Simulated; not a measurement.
Computed with an electronic-structure code on PBE0-D4/def2-TZVP structures; ΔE is electronic, products minus reactants. CCSD(T)/CBS is the MP2 limit (def2-TZVPP, def2-QZVPP) plus CCSD(T) − MP2 in def2-TZVPP, frozen cores. This one scheme is used for every species. Functionals use def2-TZVPP. For Ga outer-core shells are correlated without core-valence functions, which leaves a few kJ/mol of doubt a bond. Scalar relativity is left out up to krypton. Each species was taken in one conformer, which may not be the lowest.

`C=[CH][Ga]([CH3])[F]` + H–F → `C=[CH][Ga]([F])[F]` + CH₄  (ligand exchange at a Ga–C bond)

`C=[CH][Ga]([CH3])[F]`:

```xyz
11

C     1.508   -1.711    0.822
C     0.962   -0.500    0.922
Ga   -0.341    0.082   -0.392
C    -1.405    1.684   -0.707
F    -0.604   -1.194   -1.597
H     1.240   -2.390    0.018
H     2.241   -2.077    1.538
H     1.265    0.140    1.748
H    -1.173    2.088   -1.694
H    -1.227    2.456    0.043
H    -2.466    1.423   -0.701
```

H–F:

```xyz
2

F    -0.395   -0.118   -0.204
H     0.395    0.118    0.204
```

`C=[CH][Ga]([F])[F]`:

Z-matrix (Å, degrees):
```
C
C 1 1.330
H 1 1.086 2 122.3
H 1 1.087 2 121.6 3 -180.0
Ga 2 1.920 1 120.4 3 0.0
H 2 1.086 1 119.9 3 180.0
F 5 1.747 2 121.7 1 -0.2
F 5 1.744 2 126.3 1 179.8
```

CH₄:

```xyz
5

C     0.000    0.000    0.000
H     0.487   -0.823   -0.522
H     0.300   -0.006    1.047
H    -1.081   -0.116   -0.068
H     0.294    0.945   -0.457
```

```
             level  ΔE (kJ/mol)  difference from CCSD(T)/CBS
         r2SCAN-D4       -104.7                        -15.2
          PBE-QIDH        -96.8                         -7.3
            revPBE       -101.5                        -12.0
       HF/def2-SVP       -127.1                        -37.6
      MP2/def2-SVP       -119.6                        -30.1
  CCSD(T)/def2-SVP       -119.3                        -29.8
SCS-MP2/def2-TZVPP       -102.9                        -13.4
CCSD(T)/def2-TZVPP        -97.0                         -7.5
    MP2/def2-QZVPP        -92.1                         -2.6
      HF/CBS(def2)       -123.4                        -33.9
       CCSD(T)/CBS        -89.5                            0
```

Largest T1 diagnostic among the species: 0.014.

From r2SCAN to r2SCAN0 (25 % exact exchange), in def2-TZVPP and without D4, ΔE moves by +4.0 kJ/mol. The D4 term adds +5.5 kJ/mol with B3LYP and +3.0 kJ/mol with PBE0; it sums over pairs of atoms, weighted by their polarisabilities, and B3LYP, whose exchange is more repulsive, gets the larger term.

CCSD(T)/CBS has its own doubt, a few kJ/mol and more with outer-core shells, so smaller differences from it don't rank the levels.

B3LYP here is the variant with VWN-RPA as its local correlation; programs differ in this.

Wall-clock times of runs on species here (2 to 11 atoms): PBE0-D4/def2-TZVPP single point (4 runs), 0.15 to 3.3 s each on 2 to 4 threads; r2SCAN-D4/def2-TZVPP single point (4 runs), 0.5 to 4.8 s each on 2 to 4 threads; CCSD(T)/def2-QZVPP single point (2 runs), 0.75 to 4.8 s each on 2 threads; PBE0-D4/def2-TZVP relaxation (4 runs), 0.76 to 91 s each on 2 to 4 threads; MP2/def2-QZVPP single point (2 runs), 9.5 to 26 s each on 4 threads; PBE0-D4/def2-TZVP vibrational analysis (4 runs), 1.2 s to 2.9 min each on 2 to 4 threads. They ran on Arm Neoverse V2 or Intel Xeon 6975P-C (where recorded). Some hosts were shared with other jobs. The program was a development build.
